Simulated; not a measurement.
The aim was a calculation of H$_{9}$Si$_{4}$, charge +1, singlet, geometry from GFN2-xTB (a state made from the parent by changing its charge) with PBE/6-31G.

The input:
Input:
```yaml
crystal:
  periodic: [false, false, false]
  atoms:
    - {symbol: Si, position_ang: [2.83461385, 1.25195353, 0.15657898]}
    - {symbol: Si, position_ang: [0.53900013, 1.02013921, -0.26201316]}
    - {symbol: Si, position_ang: [-0.49651089, -1.04956433, 0.29799464]}
    - {symbol: Si, position_ang: [-2.78636479, -1.18456901, -0.18558529]}
    - {symbol: H, position_ang: [3.97886366, 0.89278979, -0.69174894]}
    - {symbol: H, position_ang: [3.52868290, 1.70097586, 1.37080181]}
    - {symbol: H, position_ang: [0.06035323, 2.22265767, 0.45077226]}
    - {symbol: H, position_ang: [0.53083379, 1.40513357, -1.68862991]}
    - {symbol: H, position_ang: [0.39831523, -1.99542199, -0.39136990]}
    - {symbol: H, position_ang: [-0.09362012, -1.18085375, 1.70887554]}
    - {symbol: H, position_ang: [-3.46366779, -0.17295302, 0.62514616]}
    - {symbol: H, position_ang: [-2.94569849, -0.87637514, -1.60702807]}
    - {symbol: H, position_ang: [-3.26439882, -2.52738476, 0.12552856]}
basis:
  gaussian:
    orbitals: 6-31G
hamiltonian:
  xc: pbe
total_charge: 1
magnetization: {spin_polarized: true, initial_magnetization: 1}
```

The log (banner, timings and long lists left out):

```
Error: a molecule whose nuclei and cores have a total charge of 65 cannot have a net charge of 1 together with 1 unpaired electrons
```

Task: Find the mistake and give the fix.

Result: initial_magnetization was given the multiplicity, not the unpaired electrons. The program stops before any SCF cycle: `Error: a molecule whose nuclei and cores have a total charge of 65 cannot have a net charge of 1 together with 1 unpaired electrons`. Mend: 0.
```diff
 total_charge: 1
-magnetization: {spin_polarized: true, initial_magnetization: 1}
```
The mended run converges to -1162.26775 Eh.
